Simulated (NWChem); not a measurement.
C2H4AlF2N; SMILES of its parts CC#N.[F][AlH][F]

```xyz
10

Al     0.0001     1.2908     0.4254
H      0.0001     1.4508     1.9995
F      1.4103     1.6337    -0.3987
F     -1.4098     1.6347    -0.3989
C      0.0001    -3.3318    -0.1708
C     -0.0003    -1.8895     0.0211
N     -0.0006    -0.7465     0.1724
H     -0.9389    -3.6420    -0.6395
H      0.1033    -3.8343     0.7959
H      0.8362    -3.6178    -0.8164
```
Atoms are numbered in this order, from 1.

Computed with NWChem. Medium grid unless said otherwise, to which SCAN and Minnesota functionals are sensitive. Structure relaxed at the B3LYP/6-31G* (spherical d) level. Total energies of different functionals are on different scales.

| level | energy (Ha) | highest occupied level (eV) | orbital gap (eV) | dipole (D) |
|---|---|---|---|---|
| B3LYP/def2-SVP | -575.3357 | -7.85 | 6.53 | 9.15 |
| PBE/def2-SVP | -574.8098 | -6.61 | 4.46 | 8.98 |
| r2SCAN/def2-SVP | -575.1211 | -6.99 | 5.02 | 9.25 |
| MN15/def2-SVP | -574.8417 | -8.64 | 8.28 | 9.21 |
| M06-L/def2-SVP | -575.2724 | ___ | ___ | 9.18 |
| B3PW91/def2-SVP | -575.1521 | -7.87 | 6.51 | 9.20 |
| KT2/def2-SVP | -582.3240 | -6.71 | 4.62 | 9.00 |

Question: Some entries are withheld; supply them.

Answer: 
- M06-L/def2-SVP, highest occupied level (eV): -7.04
- M06-L/def2-SVP, orbital gap (eV): 5.12
